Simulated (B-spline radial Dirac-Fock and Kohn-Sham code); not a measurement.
# Atomic SCF run for Cf³⁺

ΔSCF core binding energies without Breit or QED terms, calculated with a B-spline atomic structure program.

Input (task.json):

```json
{"items": [{"Z": 98, "q": 3, "cfg": [[1, 0, 2], [2, 0, 2], [2, 1, 6], [3, 0, 2], [3, 1, 6], [3, 2, 10], [4, 0, 2], [4, 1, 6], [4, 2, 10], [4, 3, 14], [5, 0, 2], [5, 1, 6], [5, 2, 10], [5, 3, 9], [6, 0, 2], [6, 1, 6]], "A": 251, "rrms": 5.8435, "do": "settings", "holes": ["K", "L3", "M5"],
  "settings": [{"rel": "dirac", "method": "rpbe,pbe", "nuc": "fermi", "radius_factor": 1.0, "rmax": 45.0, "h": 0.3, "order": 8, "points": 10, "c_factor": 1.0, "maxit": 60, "damp": 0.5, "ndamp": 3, "tol": 1e-08}]}]}
```

Command: `python xray2_run.py task.json out`

Ground-state iterations:

```
iter   energy (Ha)        error
   1   -33048.02702753  4.66e+00
   2   -33061.17624147  1.00e+00
   3   -33074.00696386  2.20e-01
   4   -33074.69588209  7.14e-02
   5   -33074.76129301  4.39e-02
   6   -33074.77709061  5.56e-03
   7   -33074.77708116  4.23e-03
   8   -33074.77750980  7.10e-04
   9   -33074.77751931  1.23e-05
  10   -33074.77751931  4.46e-07
```

The ground state converged in 10 iterations, with total energy -33074.77752 Ha, virial ratio 1.78782 and highest orbital energy -31.76 eV. ΔSCF binding energies: K (1s) 136002.1 eV, L3 (2p3/2) 19952.0 eV, M5 (3d5/2) 4261.2 eV.
